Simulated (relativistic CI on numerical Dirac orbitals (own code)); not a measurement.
Th16+: sensitivity of the levels to the model

Base calculation: Dirac-Coulomb-Breit CI, orbitals from a KLI potential per configuration, a model potential for QED, unscaled Slater integrals.

Configurations in the expansion (outside the closed core [Kr] 4d10 4f14): 5s²5p⁶5d⁶, 5s²5p⁶5d⁵5f, 5s²5p⁵5d⁷, 5s²5p⁶5d⁵6s, 5s²5p⁶5d⁵5g, 5s²5p⁶5d⁵6p, 5s5p⁶5d⁷, 5s²5p⁵5d⁶5f, 5s²5p⁶5d⁴5f6s, 5s²5p⁶5d⁴6s6p, 5s²5p⁵5d⁶5g, 5s5p⁶5d⁶5f, 5s²5p⁶5d⁵7s, 5s²5p⁶5d⁵8s, 5s²5p⁶5d⁴6s², 5s²5p⁶5d³5f6s², 5s²5p⁶5d³5g6s², 5s²5p⁶5d³6s²6p, 5p⁶5d⁸, 5p⁵5d⁹, 5s5p⁶5d⁵6s², 5s5p⁶5d⁴5f6s², 5s5p⁶5d⁴5g6s², 5s5p⁶5d⁴6s²6p. Double excitations out of closed p, d and f shells are left out; levels of such configurations are missing from the list, as are those of other unlisted configurations, and high levels can miss mixing partners. These lack a partner that the ground configuration has and come out too high: 5s²5p⁵5d⁶5f, 5s²5p⁵5d⁶5g.

Variants: (1) non-relativistic limit; (2) only the first 3 configurations. Shifts of the energy above 5s²5p⁶5d⁶ ⁵D4, in cm⁻¹, for the lowest level and the first level of each name with at least 55 % of one term (blank where a level changes its place among those of its configuration and J or its character, or is not in the variant):

| Level | Base | Δ(1) | Δ(2) |
| --- | --- | --- | --- |
| 5s²5p⁶5d⁶ ⁵D4 | 0 | 0 | 0 |
| 5s²5p⁶5d⁶ ⁵D3 | 49526 | -49526 | -90 |
| 5s²5p⁶5d⁶ ⁵D1 | 58393 | -58393 | -987 |
| 5s²5p⁶5d⁶ ³G5 | 69018 |  | +1905 |
| 5s²5p⁶5d⁶ ³H6 | 69405 | -38686 | +2394 |
| 5s²5p⁶5d⁶ ³H5 | 132077 |  | +1324 |
| 5s²5p⁶5d⁶ ¹I6 | 139039 | -92659 | +2150 |
| 5s²5p⁶5d⁶ ¹G4 | 153976 | -100216 | +1492 |
| 5s²5p⁶5d⁶ ¹S0 | 235276 |  | -691 |
| 5s²5p⁵5d⁷ ⁵G°6 | 780670 | -78838 | -15307 |

At this charge energies of transitions that change n are usually good to better than 1 %, and those within a shell (Δn = 0) to a few per cent. Terms inside the open d or f shell come out 10 to 20 % too wide with unscaled integrals.

Ionisation energy from the two ground configurations alone: base 362.198 eV. The NIST ASD value (theoretical) is 362 eV.

LS names give the leading component of a level, which can be under half, so a name can repeat, a term be missing and a line seem to break the LS rules.

Time and hardware: 3 timed runs behind this took 0.89 to 15 s of wall time each, on one thread of Arm Neoverse V1. The hosts were shared with other jobs, which can slow a run.
